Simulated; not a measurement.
The radium ion Ra54+, configuration [Ar] 3d10 4s2 4p4 (the NIST ground configuration). Calculated with a radial shooting solver on a logarithmic mesh with Libxc functionals: scalar-relativistic Kohn-Sham, PBE, spin-polarised, spherical densities, finite nucleus; open shells are filled with parallel spins first (spin-orbit coupling, left out, can overturn this in heavy ions); Fermi nuclear charge, rms radius 5.7211 fm.

Normalised radial functions P(r) = r R(r), r in bohr:

r         3p down    4p up  4p down
0.001475   0.0336   0.0201   0.0201
0.00186    0.0488   0.0292   0.0292
0.002365   0.0717   0.0429   0.0429
0.003006   0.1049   0.0627   0.0627
0.003791   0.1509   0.0902   0.0903
0.004819   0.2185   0.1305   0.1306
0.006127   0.3133   0.1870   0.1871
0.007788   0.4431   0.2642   0.2643
0.009822   0.6089   0.3624   0.3625
0.01249    0.8251   0.4897   0.4898
0.01587    1.0804   0.6383   0.6385
0.02002    1.3409   0.7865   0.7867
0.02545    1.5723   0.9101   0.9103
0.03235    1.6753   0.9462   0.9463
0.0408     1.5399   0.8266   0.8267
0.05186    1.0441   0.4777   0.4776
0.06593    0.1481  -0.1043  -0.1047
0.08315   -0.9805  -0.7676  -0.7681
0.1057    -2.0982  -1.2685  -1.2687
0.1344    -2.7363  -1.2073  -1.2065
0.1695    -2.6354  -0.4257  -0.4235
0.2154    -1.9052   0.8617   0.8647
0.2739    -1.0010   1.9054   1.9056
0.3454    -0.3757   2.0565   2.0541
0.4391    -0.0866   1.3868   1.3872
0.5582    -0.0112   0.5781   0.5805
0.7039    -0.0008   0.1465   0.1478
0.8948    0.0000   0.0183   0.0185

3p down: eigenvalue -6749.4 eV, 1 radial node at r = 0.0681 bohr, <r> = 0.158 bohr, 90 % of the charge inside 0.235 bohr. 4p up: eigenvalue -3340.6 eV, 2 radial nodes at r = 0.0635, 0.184 bohr, <r> = 0.321 bohr, 90 % of the charge inside 0.458 bohr. 4p down: eigenvalue -3329.1 eV, 2 radial nodes at r = 0.0635, 0.184 bohr, <r> = 0.321 bohr, 90 % of the charge inside 0.458 bohr.

Cost: the calculation behind this took 0.17 s of wall time on one thread (processor not recorded).
